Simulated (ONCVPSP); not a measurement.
**Si: ONCV pseudisation with PBE, scalar-relativistic reference atom.**

Si, optimised norm-conserving Vanderbilt (ONCV), made with ONCVPSP 4.0.1 (PBE, scalar-relativistic). Core [He], reference 2s2 2p6 3s2 3p2. Waves: 2s+3s: rc 1.15 bohr, ncon 4, nbas 7, qcut 13.8 1/bohr, 2 projectors; 2p+3p: rc 1.05 bohr, ncon 4, nbas 8, qcut 11.5 1/bohr, 2 projectors; d scattering state at 0.4 Ha: rc 1.15 bohr, ncon 3, nbas 6, qcut 9.5 1/bohr, 2 projectors, debl 0.5 Ha. Local part: polynomial inside 0.90 bohr (lpopt 5, dvloc0 0 Ha). Core correction: none.

All-electron outer shells of the reference configuration (PBE, scalar-relativistic, ld1.x):

```
shell  level (eV)  outermost node (bohr)  outermost maximum (bohr)
   1s    -1785.94                      –                      0.07
   2s     -139.50                   0.15                      0.45
   2p      -95.56                      –                      0.39
   3s      -10.81                   0.72                      1.80
   3p       -4.08                   0.72                      2.17
```

Q: Does the generator finish with these settings?

A: Yes, a potential is produced and its reference levels are reproduced.

Q: Estimate the cutoffs (Ha) at which the residual kinetic energy of the hardest occupied pseudo-wave falls to 1 and 0.1 mHa per electron.

A: 62 Ha and 135 Ha.

Q: Does the potential have ghost states?

A: No bound ghost flagged; no localised positive-energy state flagged.

Q: Tests: 2s2 2p6 3s2 3p1; 2s2 2p6 3s2 3p0; 2s2 2p6 3s1 3p0; 2s2 2p6 3s1 3p3. Which has the largest error in its energy relative to the reference configuration, and how large is it?

A: 2s2 2p6 3s2 3p0, with +3.4 meV (all-electron minus pseudo) on +23.73 eV.

Time and hardware: the ONCVPSP run behind this took 2.4 s of wall time on one thread (processor not recorded). The command was `oncvpsp.x < Si.dat > Si.out`.
